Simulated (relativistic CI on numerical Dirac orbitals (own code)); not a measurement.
Computed by Dirac-Coulomb-Breit CI, orbitals from a KLI potential per configuration, model QED (radiative potential, 1s self-energy scaled to tabulated hydrogen-like ionisation energies), unscaled Slater integrals (own radial code, finite nucleus).

CI space (outside the closed core 1s2): 2s2 2p5, 2s 2p6, 2s2 2p4 3s, 2s2 2p4 3p, 2s2 2p4 3d, 2p6 3s, 2p6 3p, 2s 2p5 3s, 2p6 3d, 2s 2p5 3p, 2s2 2p4 4s, 2s 2p5 3d, 2s2 2p4 4p, 2s2 2p4 4d, 2s2 2p4 4f, 2s2 2p3 3s2, 2s2 2p3 3s 3p, 2s2 2p4 5s, 2s2 2p3 3s 3d, 2s2 2p4 5p, 2s2 2p3 3p2, 2s2 2p4 5d, 2s2 2p4 5f, 2s2 2p4 5g, 2s2 2p3 3p 3d, 2s 2p5 4s, 2s 2p4 3s2, 2s2 2p3 3d2, 2s 2p5 4p, 2s 2p5 4d, 2s 2p4 3s 3p, 2s 2p5 4f, 2s 2p4 3s 3d, 2s 2p4 3p2, 2s 2p4 3p 3d, 2s 2p5 5s. Levels of other configurations are missing.

At this charge energies of transitions that change n are usually good to better than 1 %, and those within a shell (Δn = 0) to a few per cent.

Outline of the computed level scheme of Rf XCVI. Lowest level of each configuration: 2s2 2p5 2P°_3/2 at 0.0 eV; 2s 2p6 2S_1/2 at 8174.4 eV; 2s2 2p4 3s 4P_5/2 at 16329.5 eV; 2s2 2p4 3p 2D°_5/2 at 16570.0 eV; 2s2 2p4 3d 2F_7/2 at 18893.9 eV; 2s2 2p4 4s 4P_5/2 at 24302.2 eV; 2s2 2p4 4p 2D°_5/2 at 24398.0 eV; 2s 2p5 3s 4P°_5/2 at 24424.2 eV; 2s 2p5 3p 2D_5/2 at 24668.3 eV.

Some strong electric-dipole decays among the lowest 45 levels: 2s2 2p4 3d 2P_3/2 → 2s2 2p5 2P°_3/2 (8.2e+15 s⁻¹); 2s2 2p4 3d 2D_5/2 → 2s2 2p5 2P°_3/2 (7.4e+15 s⁻¹); 2s2 2p4 3d 2D_5/2 → 2s2 2p5 2P°_3/2 (3.8e+15 s⁻¹); 2s2 2p4 3d 2P_1/2 → 2s2 2p5 2P°_3/2 (3.0e+15 s⁻¹); 2s 2p5 3p 2D_5/2 → 2s2 2p5 2P°_3/2 (2.4e+15 s⁻¹); 2s2 2p4 3d 4P_1/2 → 2s2 2p5 2P°_3/2 (1.8e+15 s⁻¹); 2s2 2p4 3s 2P_3/2 → 2s2 2p5 2P°_3/2 (1.4e+15 s⁻¹); 2s 2p5 3s 2P°_1/2 → 2s 2p6 2S_1/2 (9.6e+14 s⁻¹).

LS names give the leading component of a level, which can be under half, so a name can repeat, a term be missing and a line seem to break the LS rules.

Timing: the calculation behind this took 3 s of wall time on one thread (processor not recorded).
